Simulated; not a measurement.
Results of a calculation; reference values are marked as such.
The zirconium ion Zr14+, configuration [Ne] 3s2 3p(1/2: 2, 3/2: 3) 3d(3/2: 4, 5/2: 5) (not the ground configuration).

Level of theory: Dirac Kohn-Sham, BLYP, spin-unpolarised, spherical densities, finite nucleus; Fermi nuclear charge, rms radius 4.2694 fm (a radial shooting solver on a logarithmic mesh with Libxc functionals).

Energy parts (eV):
total: -95625.718
kinetic: 98892.033
electron-nucleus: -221670.237
Hartree: 29965.623
exchange-correlation: -2813.136

Orbitals (lengths in bohr, moments of r in powers of bohr):
| orbital | occ. | eigenvalue (eV) | <r> | <r^2> | small-component weight |
|---|---|---|---|---|---|
| 1s1/2 | 2 | -18184.45 | 0.03706 | 0.001852 | 2.12e-02 |
| 2s1/2 | 2 | -2819.548 | 0.1620 | 0.03099 | 4.32e-03 |
| 2p1/2 | 2 | -2613.224 | 0.1383 | 0.02348 | 4.33e-03 |
| 2p3/2 | 4 | -2526.900 | 0.1427 | 0.02486 | 4.20e-03 |
| 3s1/2 | 2 | -727.5644 | 0.4461 | 0.2275 | 1.19e-03 |
| 3p1/2 | 2 | -650.4570 | 0.4392 | 0.2239 | 1.14e-03 |
| 3p3/2 | 3 | -635.6804 | 0.4484 | 0.2331 | 1.11e-03 |
| 3d3/2 | 4 | -500.8729 | 0.4210 | 0.2107 | 1.01e-03 |
| 3d5/2 | 5 | -498.0350 | 0.4239 | 0.2134 | 9.99e-04 |

The highest occupied level is 3d5/2 at -498.03 eV. Summed over all electrons, <r^2> = 3.724 bohr^2, which gives a Langevin (diamagnetic) susceptibility term of -2.95 x 10^-6 cm^3/mol. The electron density at the nucleus is 7.468e+04 e/bohr^3.

Time and hardware: the calculation behind this took 0.1 s of wall time on one thread (processor not recorded).
